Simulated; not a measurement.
A CCSD(T) single point on C$_{5}$H$_{14}$Cl$_{2}$O$_{2}$Si$_{2}$ (`CO[Si](C)(C)C[Si](Cl)(Cl)OC`).

```yaml
crystal:
  periodic: [false, false, false]
  atoms:
    - {symbol: C, position_ang: [-2.901755, -1.078188, -0.163439]}
    - {symbol: O, position_ang: [-1.601224, -1.318042, 0.309601]}
    - {symbol: Si, position_ang: [-0.218726, -0.925372, -0.492456]}
    - {symbol: C, position_ang: [-0.196704, -1.711732, -2.187343]}
    - {symbol: C, position_ang: [1.171554, -1.553648, 0.566810]}
    - {symbol: C, position_ang: [-0.100109, 0.942506, -0.734339]}
    - {symbol: Si, position_ang: [-0.109425, 2.026646, 0.751420]}
    - {symbol: Cl, position_ang: [0.226278, 3.973878, 0.166523]}
    - {symbol: Cl, position_ang: [-1.907676, 1.961296, 1.707174]}
    - {symbol: O, position_ang: [0.998853, 1.632468, 1.870174]}
    - {symbol: C, position_ang: [2.394134, 1.814075, 1.759042]}
    - {symbol: H, position_ang: [-3.097564, -0.007040, -0.286385]}
    - {symbol: H, position_ang: [-3.611199, -1.468050, 0.568832]}
    - {symbol: H, position_ang: [-3.084461, -1.581574, -1.120351]}
    - {symbol: H, position_ang: [-0.287728, -2.798542, -2.112431]}
    - {symbol: H, position_ang: [0.739727, -1.488763, -2.706321]}
    - {symbol: H, position_ang: [-1.013984, -1.346806, -2.815077]}
    - {symbol: H, position_ang: [2.144115, -1.321890, 0.123948]}
    - {symbol: H, position_ang: [1.131179, -1.106034, 1.561863]}
    - {symbol: H, position_ang: [1.103197, -2.638655, 0.676272]}
    - {symbol: H, position_ang: [-0.910394, 1.273078, -1.394504]}
    - {symbol: H, position_ang: [0.831305, 1.149660, -1.277476]}
    - {symbol: H, position_ang: [2.844245, 1.535312, 2.712064]}
    - {symbol: H, position_ang: [2.639436, 2.857481, 1.541832]}
    - {symbol: H, position_ang: [2.816937, 1.177955, 0.974568]}
basis:
  gaussian: {orbitals: def2-TZVPP}
correlation: {method: ccsd_t}
```

```sh
$ dft run in.yaml --threads 6 --pin off --events-out ev --progress --plain --backend cuda
```

Log, shortened:

```
Functional definition: HF
3391 factors; integrals over basis functions are off by at most 1.1e-3 eV
mean field evaluation 1: about -50183.3598 eV, gradient 5.8e1 eV
mean field evaluation 2: about -50183.9976 eV, gradient 5.9e1 eV
mean field evaluation 4: about -50191.7734 eV, gradient 7.0e0 eV
mean field evaluation 8: about -50191.9216 eV, gradient 5.6e-1 eV
mean field -50191.92246777 eV, -1844.5191293837 hartree, gradient 2.6e-6 eV, S^2 0.000000; 0 other end points of the search recorded, 0 dependent functions left out
27 core orbitals not correlated: weight in the atoms' cores, before any rotation towards them, 1.000 or more for the frozen orbitals, at most 0.000 for the correlated occupied ones
reference -50191.92246777 eV, -1844.5191293837 hartree; 34, 34 occupied and 520, 520 virtual orbitals, 3391 factors
second order -53.44680408 eV of doubles, -0.00000000 eV of singles
cycle   1  -54.83817405 eV  change    -1.4e0 eV  update   1.5e-1
cycle   2  -56.02828280 eV  change    -1.2e0 eV  update   4.1e-2
cycle   3  -56.27658325 eV  change   -2.5e-1 eV  update   2.0e-2
cycle   4  -56.25981428 eV  change    1.7e-2 eV  update   4.1e-3
cycle   5  -56.25732430 eV  change    2.5e-3 eV  update   1.7e-3
cycle   6  -56.25802375 eV  change   -7.0e-4 eV  update   4.9e-4
cycle   7  -56.25773886 eV  change    2.8e-4 eV  update   1.9e-4
cycle   8  -56.25767231 eV  change    6.7e-5 eV  update   5.8e-5
perturbative correction -2.28199953 eV, -0.0838619358 hartree
Total energy: -50250.46213961 eV, -1846.6704226439 hartree
```

Hardware: 6 threads of an AMD EPYC 7R13 on a shared host and a share of an NVIDIA H100 80 GB. Wall time 3.6 min, peak host memory 3.2 GiB.

The correlation energy is -58.540 eV, 3.9 % of it from (T); the T1 diagnostic reads 0.0105.
